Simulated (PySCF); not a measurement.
Compound: C3H3NSe.
SMILES with atom numbers: `[cH:1]1[cH:2][n:3][se:4][cH:5]1` (hydrogens: H6 on C1; H7 on C2; H8 on C5)

Level: B3LYP/def2-SVPD in PySCF, non-relativistic, on one gas-phase PBE0-D3(BJ)/def2-SVP geometry that isn't relaxed in the solvent. The solvent is an IEF-PCM continuum (Bondi radii, 1.10 Å for H, scaled by 1.2), and excitations are vertical TDDFT with non-equilibrium linear response and a frozen core. Specific hydrogen bonds and non-electrostatic terms are outside this model. Spin–orbit coupling is left out although an atom past zinc is present.

Gas-phase singlets (H = HOMO, L = LUMO):

| state | E (eV) | λ (nm) | f | leading configuration |
| --- | --- | --- | --- | --- |
| S1 | 5.114 | 242 | 0.102 | H→L 89% |
| S2 | 5.121 | 242 | 0.000 | H→L+1 89% |
| S3 | 5.207 | 238 | 0.001 | H-2→L 89% |
| S4 | 5.832 | 213 | 0.002 | H-1→L+1 98% |
| S5 | 5.893 | 210 | 0.036 | H-1→L 90% |

Q: How does the list change in dichloromethane (ε = 8.93)?

A: 
```
state  E (eV)  λ (nm)      f  leading configuration  change by rank (eV)
   S1   5.053     245  0.155                H→L 92%               -0.061
   S2   5.174     240  0.000              H→L+1 97%               +0.053
   S3   5.347     232  0.001              H-2→L 97%               +0.140
   S4   5.872     211  0.059              H-1→L 92%               +0.040
   S5   5.911     210  0.002            H-1→L+1 98%               +0.018
```

Q: The ground-state energy changes by -0.161 eV from gas to dichloromethane. By how much does the total energy of gas-phase S1 change?

A: E(S1) = E(S0) + excitation energy, so it changes by -0.161 − 0.061 = -0.222 eV: it is lowered more than the ground state, which is what a red shift means. This is the vertical state, with the slow part of the continuum still set for S0.

Q: How do the frontier levels move from gas to dichloromethane?

A: 
```tsv
orbital	gas (eV)	solvent (eV)	change (eV)	Löwdin shares, gas	Löwdin shares, solvent
LUMO+2	0.48	0.57	+0.09	Se4 66 %, C5 8 %, C1 6 %, H6 6 %	Se4 73 %, C5 7 %, C2 5 %, C1 4 %
LUMO+1	-0.71	-0.61	+0.10	Se4 69 %, N3 15 %, C5 8 %	Se4 69 %, N3 15 %, C5 8 %
LUMO	-1.44	-1.40	+0.04	C5 25 %, Se4 22 %, N3 21 %, C2 14 %	C5 25 %, N3 21 %, Se4 21 %, C2 15 %
HOMO	-7.05	-7.02	+0.03	Se4 51 %, C1 17 %, C2 14 %, C5 9 %	Se4 50 %, C1 17 %, C2 14 %, C5 9 %
HOMO-1	-7.72	-7.71	+0.01	C5 31 %, N3 29 %, C1 17 %, C2 12 %	C5 31 %, N3 29 %, C1 17 %, C2 12 %
HOMO-2	-7.98	-8.10	-0.12	N3 62 %, Se4 12 %, C2 11 %, C1 6 %	N3 61 %, Se4 12 %, C2 12 %, C1 6 %
HOMO-3	-9.65	-9.57	+0.08	Se4 54 %, C5 18 %, C1 7 %, N3 7 %	Se4 53 %, C5 19 %, C1 8 %, N3 7 %
```

The HOMO–LUMO gap goes from 5.61 to 5.62 eV.

Cost: about 26 s of CPU time on one thread; the machine was shared, so the figure is rough. This is the whole response run at B3LYP/def2-SVPD in dichloromethane, SCF included.
